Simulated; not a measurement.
Dispersion coefficients C6 (hartree bohr^6) between ground-configuration atoms and ions, from the Casimir-Polder integral (3/pi) of alpha_A(iw) alpha_B(iw). All-electron calculation, non-relativistic Kohn-Sham, LB94 model potential, spin-polarised, spherical densities, point nucleus; open shells are filled with parallel spins first (spin-orbit coupling, left out, can overturn this in heavy ions). Program: a radial shooting solver on a logarithmic mesh with Libxc functionals. Response by self-consistent Sternheimer equations with the Hartree and adiabatic LDA kernel. For heavy and open-shell atoms this level of theory can miss by tens of per cent.

C6     Hg+    Kr+    Ga+    Lu    Nd    Fm    Fr    Nd+
Hg+  152.2
Kr+  98.20  66.09
Ga+  103.8  66.66  71.72
Lu   425.8  250.5  297.0  1463
Nd   568.2  325.4  395.5  2054  2937
Fm   547.0  315.0  380.2  1954  2785  2643
Fr   684.7  383.3  473.0  2599  3817  3606  5246
Nd+  315.7  186.7  218.5  1075  1516  1442  1943  794.6

Static polarisabilities (bohr^3): Hg+ ([Xe] 4f14 5d10 6s1) 22.57, Kr+ ([Ar] 3d10 4s2 4p5) 10.76, Ga+ ([Ar] 3d10 4s2) 15.24, Lu ([Xe] 4f14 5d1 6s2) 111.2, Nd ([Xe] 4f4 6s2) 182.7, Fm ([Rn] 5f12 7s2) 169.6, Fr ([Rn] 7s1) 323.8, Nd+ ([Xe] 4f4 6s1) 87.52. The combination rule 2 Ca Cb / ((alpha_b/alpha_a) Ca + (alpha_a/alpha_b) Cb) gives 207.2 for Ga+-Nd+, against 218.5 from the integral.

Time and hardware: 8 timed runs behind this took 0.56 to 2 s of wall time each (median 1.4 s), on one thread (processor not recorded).
